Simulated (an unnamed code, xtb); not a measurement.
## Isomers of CH2BF2+ in order of energy

4 gas-phase structures of CH2BF2+, found in a search over its isomers (lower ones may exist). Each was relaxed with GFN2-xTB:

A. `B[C+](F)F`, a singlet
B. a singlet given by its coordinates
C. `FB[CH+]F`, a singlet
D. a singlet given by its coordinates

D (Å):

```yaml
atoms:
  - { symbol: C, position_ang: [-1.3841, -1.8446, -1.1853] }
  - { symbol: B, position_ang: [-2.4502, -0.9242, -0.6878] }
  - { symbol: F, position_ang: [-1.0432, -0.4948, -0.6321] }
  - { symbol: F, position_ang: [-3.4154, -0.2416, -0.3025] }
  - { symbol: H, position_ang: [-0.9223, -2.6139, -0.5599] }
  - { symbol: H, position_ang: [-1.0762, -1.8902, -2.2338] }
```

Close contacts (Å): C1–B2 1.49, C1–F3 1.50, B2–F3 1.47, B2–F4 1.24, C1–H5 1.09, C1–H6 1.09.

B (Å):

```json
{"atom": "C", "x (Å)": "-0.2933", "y (Å)": "0.8462", "z (Å)": "0.3631"}
{"atom": "B", "x (Å)": "0.5855", "y (Å)": "0.5478", "z (Å)": "-0.8372"}
{"atom": "F", "x (Å)": "-0.1893", "y (Å)": "-0.0887", "z (Å)": "1.3492"}
{"atom": "F", "x (Å)": "1.3003", "y (Å)": "0.2905", "z (Å)": "-1.7890"}
{"atom": "H", "x (Å)": "-0.0568", "y (Å)": "1.8294", "z (Å)": "0.8321"}
{"atom": "H", "x (Å)": "-1.3743", "y (Å)": "0.9098", "z (Å)": "0.0992"}
```

Close contacts (Å): C1–B2 1.52, C1–F3 1.36, B2–F4 1.22, C1–H5 1.11, C1–H6 1.11.

Problem. Make a reasoned guess at their ranking by r2SCAN-D4/def2-SVP single-point energy.

Solution. Calculated order at r2SCAN-D4/def2-SVP: D (0.000), B (0.188), C (1.041), A (2.095) eV.

Energies above the lowest of each column, in eV:

```csv
structure,GFN2-xTB,HF/STO-3G,r2SCAN-D4/def2-SVP
D,0.084,0.000,0.000
B,0.000,0.533,0.188
C,0.731,1.357,1.041
A,1.458,2.468,2.095
```

r2SCAN-D4/def2-SVP puts D lowest; GFN2-xTB picks B. Flexible structures stand in one conformer each, not always the lowest. No reliable frequencies are at hand for these structures.

Over these structures GFN2-xTB departs from r2SCAN-D4/def2-SVP by 0.211 eV on average once a common shift is removed. The r2SCAN-D4/def2-SVP energy: about 3.4 s on a shared host (unnamed code).
